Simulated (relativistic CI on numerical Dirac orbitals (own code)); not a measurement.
## Md58+: sensitivity of the levels to the model

Base calculation: Dirac-Coulomb-Breit CI, separate exchange-only KLI orbitals for each configuration, QED by a radiative potential, unscaled Slater integrals.

Configurations in the expansion (outside the closed core [Ar] 3d10): 4s2.4p6.4d7, 4s2.4p6.4d6.4f, 4s2.4p5.4d8, 4s2.4p5.4d7.4f, 4s.4p6.4d8, 4s.4p6.4d7.4f, 4s2.4p6.4d6.5s, 4s2.4p6.4d5.4f.5s, 4s2.4p6.4d6.5p, 4s2.4p5.4d7.5s, 4s2.4p6.4d6.5f, 4s2.4p6.4d5.5s.5p, 4p6.4d8.4f, 4s2.4p6.4d6.6s, 4s.4p6.4d7.5s, 4p6.4d9, 4p5.4d10, 4p5.4d9.4f, 4s2.4p6.4d5.5s2, 4s2.4p6.4d4.4f.5s2, 4s2.4p5.4d5.4f.5s2, 4s.4p6.4d5.4f.5s2, 4p6.4d8.5s, 4p5.4d9.5s, 4p5.4d8.4f.5s, 4p6.4d7.5s2, 4p6.4d6.4f.5s2, 4p5.4d8.5s2, 4p5.4d7.4f.5s2. Double excitations out of closed p, d and f shells are left out; levels of such configurations are missing from the list, as are those of other unlisted configurations, and high levels can miss mixing partners.

Variants: (1) only the first configuration; (2) one mean potential for all configurations. Shifts of the energy above 4s2.4p6.4d7 4F_9/2, in cm⁻¹, for the lowest level and the first level of each name with at least 55 % of one term (blank where a level changes its place among those of its configuration and J or its character, or is not in the variant):

```json
{"Level": "4s2.4p6.4d7 4F_9/2", "Base": "0", "Δ(1)": "0", "Δ(2)": "0"}
{"Level": "4s2.4p6.4d7 4F_7/2", "Base": "715824", "Δ(1)": "-2587", "Δ(2)": "+39"}
{"Level": "4s2.4p6.4d7 4P_5/2", "Base": "779478", "Δ(1)": "-3683", "Δ(2)": "+27"}
{"Level": "4s2.4p6.4d7 2H_11/2", "Base": "792133", "Δ(1)": "+342", "Δ(2)": "+26"}
{"Level": "4s2.4p6.4d7 2F_7/2", "Base": "832354", "Δ(1)": "-2329", "Δ(2)": "+16"}
{"Level": "4s2.4p6.4d7 2F_5/2", "Base": "848639", "Δ(1)": "-3503", "Δ(2)": "+10"}
{"Level": "4s2.4p6.4d7 2D_3/2", "Base": "953077", "Δ(1)": "-9781", "Δ(2)": "-14"}
{"Level": "4s2.4p6.4d7 4F_5/2", "Base": "1469203", "Δ(1)": "-6013", "Δ(2)": "+71"}
{"Level": "4s2.4p6.4d7 2H_9/2", "Base": "1515613", "Δ(1)": "-3204", "Δ(2)": "+64"}
```

At this charge energies of transitions that change n are usually good to better than 1 %, and those within a shell (Δn = 0) to a few per cent.

Ionisation energy from the two ground configurations alone: base 3761.86 eV. The NIST ASD value (theoretical) is 3762 eV.

LS names give the leading component of a level, which can be under half, so a name can repeat, a term be missing and a line seem to break the LS rules.

Cost: 3 timed runs behind this needed 0.09 to 21 s of wall time each, on one thread of Arm Neoverse N1. The hosts were shared with other jobs.
